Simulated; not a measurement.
Species: Ag IV. Configuration: [Kr] 4d8.

Calculated with a radial shooting solver on a logarithmic mesh with Libxc functionals: scalar-relativistic Kohn-Sham, BLYP, spin-unpolarised, spherical densities, finite nucleus; Fermi nuclear charge, rms radius 4.5454 fm.

Energy parts (hartree):
part                        energy
total                  -5314.08293
kinetic                 5520.91232
electron-nucleus      -12781.79609
Hartree                 2095.21778
exchange-correlation    -148.41693

Orbitals (lengths in bohr, moments of r in powers of bohr; r(90%) holds 90 % of the orbital's charge):
orbital  occ.  eigenvalue (hartree)  r(90%)      <r>
1s          2             -932.4403  0.0558  0.03111
2s          2             -138.5346   0.208   0.1349
2p          6             -124.4279   0.192   0.1177
3s          2             -26.56979   0.543   0.3686
3p          6             -21.93707   0.553   0.3676
3d         10             -14.62754   0.547   0.3458
4s          2              -4.90814    1.31   0.9050
4p          6              -3.55273    1.45   0.9861
4d          8              -1.60281    1.95    1.252

The highest occupied level is 4d at -43.615 eV. Summed over all electrons, <r^2> = 26.20 bohr^2, which gives a Langevin (diamagnetic) susceptibility term of -20.7 x 10^-6 cm^3/mol. The electron density at the nucleus is 1.494e+05 e/bohr^3 (large components only). The density falls to 0.001 e/bohr^3 at r = 3.09 bohr.

The run behind this took 0.14 s (wall time) on one thread (processor not recorded).
